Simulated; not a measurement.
The caesium ion Cs4+, 51 electrons, occupied as [Kr] 4d10 5s2 5p1 4f2 (not the ground configuration). All-electron calculation, scalar-relativistic Kohn-Sham, BLYP, spin-polarised, spherical densities, finite nucleus; open shells are filled with parallel spins first (spin-orbit coupling, left out, can overturn this in heavy ions); Fermi nuclear charge, rms radius 4.8041 fm. Program: a radial shooting solver on a logarithmic mesh with Libxc functionals.

Normalised radial functions P(r) = r R(r), r in bohr:

r            5s up  5s down    5p up
0.0009127   0.0274   0.0274   0.0005
0.001208    0.0347   0.0348   0.0008
0.001598    0.0439   0.0439   0.0013
0.002114    0.0549   0.0550   0.0021
0.002797    0.0681   0.0682   0.0034
0.003701    0.0832   0.0833   0.0056
0.004897    0.0997   0.0998   0.0090
0.006428    0.1158   0.1159   0.0143
0.008505    0.1300   0.1301   0.0229
0.01125     0.1377   0.1378   0.0360
0.01489     0.1330   0.1331   0.0552
0.0197      0.1087   0.1088   0.0821
0.02607     0.0581   0.0581   0.1167
0.03449    -0.0206  -0.0206   0.1553
0.04563    -0.1166  -0.1167   0.1880
0.06038    -0.1994  -0.1996   0.1956
0.07989    -0.2193  -0.2195   0.1526
0.1057     -0.1283  -0.1284   0.0411
0.1399      0.0709   0.0711  -0.1227
0.1836      0.2724   0.2728  -0.2614
0.2429      0.3140   0.3142  -0.2694
0.3214      0.0750   0.0747  -0.0691
0.4252     -0.3131  -0.3139   0.2522
0.5626     -0.4926  -0.4926   0.4427
0.7444     -0.2048  -0.2028   0.2792
0.985       0.3910   0.3942  -0.1924
1.303       0.8515   0.8517  -0.6716
1.724       0.8803   0.8762  -0.8567
2.282       0.5630   0.5632  -0.6775
3.019       0.2210   0.2270  -0.3424
3.994       0.0488   0.0523  -0.1034
5.285       0.0052   0.0059  -0.0164

5s up: eigenvalue -64.713 eV, 4 radial nodes at r = 0.0323, 0.128, 0.340, 0.825 bohr, <r> = 1.66 bohr, 90 % of the charge inside 2.37 bohr. 5s down: eigenvalue -62.626 eV, 4 radial nodes at r = 0.0323, 0.128, 0.340, 0.824 bohr, <r> = 1.67 bohr, 90 % of the charge inside 2.39 bohr. 5p up: eigenvalue -50.072 eV, 3 radial nodes at r = 0.114, 0.342, 0.889 bohr, <r> = 1.89 bohr, 90 % of the charge inside 2.71 bohr.

The run behind this needed 0.31 s (wall time) on one thread of Arm Neoverse N1. The host was shared with other jobs, which can slow a run.
